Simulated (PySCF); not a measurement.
C₂H₉FOSi₂, SMILES OCC[SiH2][SiH2]F.

Geometry optimised at B3LYP-D3(BJ)/def2-SVP. This is a generated structure with no PubChem entry under its InChIKey; it may be hypothetical. The values are those of a single conformer.

Two levels are set side by side: PBE/def2-TZVP (PySCF) and ωB97X/def2-TZVP (PySCF). Same geometry, gas phase. Differences are taken from unrounded values.

```csv
quantity,ωB97X
orbital gap (eV),12.09
highest occupied level (eV),-10.06
lowest empty level (eV),2.03
dipole moment (D),4.23
mean polarisability (bohr³),81.7
```

Question: What does PBE give, and how far is it from ωB97X? (Estimate from the structure and the level; the computed values follow.)

Answer: 
```json
[
 {"quantity": "orbital gap (eV)", "PBE": "5.62", "PBE minus ωB97X": "-6.46"},
 {"quantity": "highest occupied level (eV)", "PBE": "-6.51", "PBE minus ωB97X": "3.55"},
 {"quantity": "lowest empty level (eV)", "PBE": "-0.88", "PBE minus ωB97X": "-2.91"},
 {"quantity": "dipole moment (D)", "PBE": "4.12", "PBE minus ωB97X": "-0.11"},
 {"quantity": "mean polarisability (bohr³)", "PBE": "86.8", "PBE minus ωB97X": "5.1"}
]
```

Without exact exchange PBE keeps part of each electron's self-repulsion, which lifts occupied levels and narrows the gap. Loosely held outer electrons make PBE densities more polarisable. Differences between two approximate levels are no errors against the true value.

Rough cost on one machine, each run with all the roots and properties that it gave: ωB97X against PBE within a factor of 2.
